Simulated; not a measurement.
All-electron atom: Cm14+ in [Hg] 5f1 6p1 (the NIST ground configuration). Method: scalar-relativistic Kohn-Sham, PBE, spin-polarised, spherical densities, finite nucleus; open shells are filled with parallel spins first (spin-orbit coupling, left out, can overturn this in heavy ions); Fermi nuclear charge, rms radius 5.8153 fm; computed with a radial shooting solver on a logarithmic mesh with Libxc functionals.

X-ray form factor f0, the Fourier transform of the density (f0(0) = 82):

sin(theta)/lambda (1/angstrom)  f0 (electrons)
0.05                                    81.617
0.1                                     80.497
0.15                                    78.714
0.2                                     76.384
0.25                                    73.643
0.3                                     70.633
0.4                                     64.313
0.5                                     58.214
0.6                                     52.735
0.8                                     43.893
1                                       37.307
1.25                                    31.030
1.5                                     26.032
2                                       18.846

Time and hardware: the calculation behind this took 0.3 s of wall time on one thread (processor not recorded).
